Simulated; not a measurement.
Results of a calculation; reference values are marked as such.
Cr19+, 5 electrons, occupied as [He] 2s2 2p1. Code: a radial shooting solver on a logarithmic mesh with Libxc functionals. Model: Dirac Kohn-Sham, PBEsol, spin-unpolarised, spherical densities, finite nucleus; open shells are shared between the two j in proportion to 2j + 1; Fermi nuclear charge, rms radius 3.6452 fm.

Normalised radial functions P(r) = r R(r) (large component), r in bohr:

```
   r/bohr * 2s1/2, o 2p1/2, + 2p3/2 (the largest magnitude, 2.04, reaches the edge; | marks zero, & curves that meet)
 0.004521                             &   *
 0.005477                             &    *
 0.006637                             &     *
 0.008042                             &      *
 0.009822                             |&      *
   0.0119                             |&       *
  0.01442                             |&        *
  0.01747                             | &         *
  0.02117                             | &          *
  0.02565                             |  &         *
  0.03108                             |   +o        *
  0.03766                             |     &      *
  0.04563                             |       &   *
  0.05529                             |         &o
    0.067                             |     *      +o
  0.08118                             |*              +o
  0.09836                        *    |                   &
   0.1192                 *           |                      &
   0.1444           *                 |                         &
    0.175     *                       |                          &
   0.2137  *                          |                         &
    0.259   *                         |                       &
   0.3138      *                      |                  &
   0.3802            *                |             &
   0.4606                  *          |        &
   0.5582                       *     |   o+
   0.6763                           * | &
   0.8195                            *|&
```

2s1/2: eigenvalue -1503.8 eV, 1 radial node at r = 0.0847 bohr, <r> = 0.268 bohr, 90 % of the charge inside 0.410 bohr. 2p1/2: eigenvalue -1443.5 eV, 0 radial nodes, <r> = 0.229 bohr, 90 % of the charge inside 0.369 bohr. 2p3/2: eigenvalue -1432.2 eV, 0 radial nodes, <r> = 0.231 bohr, 90 % of the charge inside 0.372 bohr.

Cost: the run behind this took 0.03 s (wall time) on one thread (processor not recorded).
